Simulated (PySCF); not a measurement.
## Static response to an electric field

CH10N2OSi2.
Structure used (GFN2-xTB), in Å, numbered top down from 1:
```
atom  x, y, z in Å
C1     2.0340    0.9424    0.0015
O2     1.7299   -0.2955   -0.5602
Si3    0.3255   -1.1126   -0.4425
N4     0.1471   -1.6378    1.2044
Si5   -1.5414    0.1248   -0.9319
N6    -1.7438    1.3270    0.2956
H7     3.0185    1.2463   -0.3585
H8     1.2950    1.6939   -0.2885
H9     2.0560    0.8800    1.0926
H10    0.6971   -2.1653   -1.3945
H11   -0.6712   -2.1666    1.4597
H12    0.9553   -2.0325    1.6637
H13   -1.4833    0.9301   -2.1603
H14   -2.7288   -0.7454   -1.1018
H15   -1.5618    1.0709    1.2532
H16   -2.5356    1.9493    0.2563
```

Level: CAM-B3LYP/def2-SVPD (PySCF), static field, nuclei fixed, core orbitals frozen in the response. The polarisability tensor in these axes (au):

```
x   89.58 -1.85  3.16
y   -1.85 85.65 -0.04
z    3.16 -0.04 80.64
```

**Question.** Give the principal values, the mean and the anisotropy Δα = √{½[(α1 − α2)² + (α2 − α3)² + (α1 − α3)²]}.

**Answer.** Principal values 79.58, 85.12 and 91.16 au; mean 85.29 au = 12.64 Å³ = 14.06 × 10⁻⁴⁰ C²·m²/J; Δα = 10.02 au (12 % of the mean).

**Question.** What is the dipole moment, and where does it point?

**Answer.** (-0.98, -0.13, 2.00) D, 2.23 D in size, pointing from the negative to the positive side. Measured along this direction, the outermost atoms are H7 at the negative end and H15 and H11 at the positive end.

**Question.** What are the principal values of the traceless quadrupole moment, Θ = ½Σq(3rr − r²1), about the centre of nuclear charge?

**Answer.** -3.64, -0.41, 4.04 D·Å. The values depend on the origin, since the dipole doesn't vanish. The electronic extent ⟨r²⟩ about the same centre is 1043 bohr², a root-mean-square distance of 2.10 Å for the 66 electrons.

**Question.** What would n − 1 = 2πNα be for an ideal gas of these molecules at 400 K and 1 atm, electronic part alone?

**Answer.** N = p/kT = 1.8347 × 10¹⁹ cm⁻³, so n − 1 = 2π × N × 12.64 × 10⁻²⁴ cm³ = 1457 × 10⁻⁶ at long wavelengths, for an ideal gas.

**Question.** Estimate the molar refractivity from the static electronic polarisability.

**Answer.** Lorentz–Lorenz: R = (4π/3)N_A α = 2.5225 cm³/(mol·Å³) × 12.64 Å³ = 31.9 cm³/mol, in the limit of long wavelengths.

**Question.** In a dilute gas of rigid molecules at 350 K, how does the orientational term μ²/3kT compare with the electronic polarisability?

**Answer.** In Gaussian units μ²/3kT = 34.35 Å³ against 12.64 Å³, a ratio of 2.72; the Debye molar polarisation (4π/3)N_A(α + μ²/3kT) is 118.5 cm³/mol, leaving out the vibrational part.

Geometry: GFN2-xTB, one conformer, isolated molecule.

The run behind these numbers computed excited states as well. The run took 32 s on an Arm Neoverse V2 with one thread, no GPU, shared host with 48 logical CPUs at a one-minute load of 9.0, and the process peaked at 0.97 GiB of memory.
